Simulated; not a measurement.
```yaml
crystal:
  periodic: [false, false, false]
  atoms:
    - {symbol: Si, position_ang: [-0.903886, 1.746841, -0.818465]}
    - {symbol: C, position_ang: [-0.521216, -0.438598, -0.090572]}
    - {symbol: Si, position_ang: [1.483163, -1.258206, -0.956933]}
    - {symbol: Ga, position_ang: [-0.541773, -0.483638, 2.375325]}
    - {symbol: H, position_ang: [-1.398736, 1.786973, -2.611095]}
    - {symbol: H, position_ang: [-2.263645, 2.564051, 0.163497]}
    - {symbol: H, position_ang: [0.636650, 2.764881, -0.599739]}
    - {symbol: H, position_ang: [-1.546736, -1.233996, -0.528476]}
    - {symbol: H, position_ang: [1.553281, -1.090148, -2.810197]}
    - {symbol: H, position_ang: [2.915959, -0.319373, -0.232913]}
    - {symbol: H, position_ang: [1.702695, -3.059642, -0.537589]}
    - {symbol: H, position_ang: [-1.859818, -1.606043, 3.293967]}
    - {symbol: H, position_ang: [0.744077, 0.626922, 3.353189]}
basis:
  gaussian: {orbitals: def2-TZVP, final_grid: {core_spheres: 1, valence_spheres: 1, degree: 3}}
hamiltonian: {xc: {name: PBE}}
```

```sh
$ dft run in.yaml --threads 4 --pin off --events-out ev --progress --plain --max-ram 10444MiB
```

It prints (some lines left out):

```
Functional definition: PBE
1448 factors; their error is unknown
mean field evaluation 1: about -69280.3636 eV, gradient 6.7e1 eV
mean field evaluation 2: about -69229.7720 eV, gradient 1.2e2 eV
mean field evaluation 4: about -69289.9910 eV, gradient 1.7e1 eV
mean field evaluation 8: about -69290.4770 eV, gradient 4.3e-1 eV
mean field evaluation 32: about -69504.9818 eV, gradient 1.9e0 eV
mean field evaluation 128: about -69506.2528 eV, gradient 9.5e-1 eV
mean field evaluation 192: about -69506.1917 eV, gradient 4.5e0 eV
a density is far from that of the atoms, so the factors are made again for it
2020 factors; integrals over basis functions are off by at most 2.0e-4 eV
mean field evaluation 224: about -69500.7974 eV, gradient 4.0e-5 eV
mean field -69500.79744290 eV, -2554.1071966941 hartree, gradient 3.6e-6 eV, S^2 0.000000; 4 other end points of the search recorded, 0 dependent functions left out
reference -69500.79770959 eV, -2554.1072064947 hartree; 37, 37 occupied and 170, 170 virtual orbitals, 2020 factors
Total energy: -69500.79770959 eV, -2554.1072064947 hartree
```

Question: Something in this input is off. What?

Answer: The integration grid is far too coarse. The calculation finished and met its thresholds. The result belongs to that input, not to the molecule as meant.
